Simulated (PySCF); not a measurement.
**The second ionisation energy along the 6p block**

All values are computed (PySCF 2.14, energy differences of UHF-based or UKS calculations, no spin-orbit coupling). Values in eV. The last column holds reference values (NIST; (s) semi-empirical, (t) theoretical, else measured). Unmarked ones compare directly (S terms, centres of terms, or small fine structure); those marked * lie between the lowest fine-structure levels and include a spin-orbit shift.

```
                               element                                   configurations     UHF     LDA     PBE    PBE0  r2SCAN  MP2 (valence)           reference
Tl (aug-cc-pV5Z-PP with ECP60MDF, ECP)          [Xe] 4f14 5d10 6s2 → [Xe] 4f14 5d10 6s1  18.361  20.964  20.502  20.184  20.325         18.950              20.428
Bi (aug-cc-pV5Z-PP with ECP60MDF, ECP)  [Xe] 4f14 5d10 6s2 6p2 → [Xe] 4f14 5d10 6s2 6p1  15.307  15.978  15.761  15.821  15.912         15.624            16.703 *
At (aug-cc-pV5Z-PP with ECP60MDF, ECP)  [Xe] 4f14 5d10 6s2 6p4 → [Xe] 4f14 5d10 6s2 6p3  16.644  18.065  17.725  17.726  17.676         17.428  17.88 ± 0.02 (s) *
Rn (aug-cc-pV5Z-PP with ECP60MDF, ECP)  [Xe] 4f14 5d10 6s2 6p5 → [Xe] 4f14 5d10 6s2 6p4  18.832  20.161  19.820  19.858  19.814         19.695  18.99 ± 0.06 (t) *
```

For Bi, At, Rn a determinant mixes LS terms or the coupling is close to jj, so these rows are model values.

"Valence" correlates the outer s and p shells and, in groups 3 to 12 and the f block, the outer d or f shell, open or full, or the next shell where the ion has no valence electron left; the wider scheme adds the next inner shell.
